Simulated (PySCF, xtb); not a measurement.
Si(F)(OH)2(OMe) (CH5FO3Si), SMILES CO[Si](O)(O)F.

GFN2-xTB in xtb at its own geometry gives an orbital gap of 9.57 eV and a dipole moment of 0.72 D.

Geometry: r2SCAN-D4/def2-SVP. The structure was generated by enumeration, and PubChem lists no compound with its InChIKey, so it may never have been made. Other conformers were not sampled.

Q: What does r2SCAN/def2-TZVP in PySCF give? (An estimate is asked for; the answer gives what the named calculation found.)

A: gap 7.57 eV (levels -7.37 and 0.20 eV), dipole 0.37 D.
